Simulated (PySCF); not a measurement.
# Identify the compound

An unknown has the formula C$_{4}$H$_{8}$OSi. Its calculated NMR data are:

1H NMR (400 MHz, computed): δ 5.16 (q, 1H), 2.04 (s, 3H), 1.20 (br s, 1H), 0.29 (d, 3H).

13C{1H} NMR (computed): δ 110.5, 88.3, 5.8, 0.9.

Computational details: geometry from GFN2-xTB, shielding tensors at PBE0/pcSseg-1 (GIAO), in PySCF 2.14.0 with density-fitted response routines (one conformer, gas phase, one averaged value for each set of equivalent atoms, relativity neglected).

Chemical shifts δ = σref − σ; 1H and 13C vs TMS, all at this level.

Which of these isomers gave the spectra?
A. [SiH3]OC=C1CC1
B. C=COC(=C)[SiH3]
C. CC#C[Si@H](C)O
D. C=C([SiH3])CC=O
E. [SiH3]O[C@]12C[C@H]1C2

Answers

C. 

1. The formula gives 2 degrees of unsaturation (no ring in the answer).
2. 4 carbon signals for 4 carbons: no two carbons are equivalent.
3. Carbon types of the structure: 2 × C, 2 × CH3, leaving 2 H on heteroatoms.
4. δC 110.5, 88.3: alkyne carbon.
5. δC 5.8: propargylic methyl carbon; aliphatic region, no heteroatom directly attached.
6. δC 0.9: methyl carbon bonded to Si; an electropositive neighbour leaves it electron-rich and shielded.
7. δH 1.20: hydrogen on an oxygen bonded to Si; labile proton, position sensitive to the medium.
8. δH 0.29: hydrogen on a methyl carbon bonded to Si; an electropositive neighbour shields it, as in TMS itself.

The others: [SiH3]OC=C1CC1 would give 4 signals for carbon-bound and other non-exchanging H, not 3; C=C([SiH3])CC=O would give 5 signals for carbon-bound and other non-exchanging H, not 3; C=COC(=C)[SiH3] would give 6 signals for carbon-bound and other non-exchanging H, not 3; [SiH3]O[C@]12C[C@H]1C2 would give 3 carbon signals, not 4.

The OH or NH signal is concentration- and solvent-dependent in practice; the value given is the gas-phase one. Shifts are as computed. Against solution values, carbons near 30 ppm lie about +3 ppm off and those near 130 ppm about +5 ppm. Of 1309 compounds with measured shifts, 239 miss one by over three times the rms of a fit or turn the order of signals round; such compounds aren't used in these exercises. Multiplicities follow the n + 1 count of equivalent neighbours, as no J values were calculated; m marks all less simple cases, F and P coupling included.

Timing: 5 timed runs behind this (PBE0/pcSseg-1 NMR shielding; inputs of 14 atoms) needed 8.6 to 29 s of wall time each (median 22 s), on one thread of various AMD EPYC and Arm Neoverse processors (where recorded). Some hosts were shared, so the times are rough.
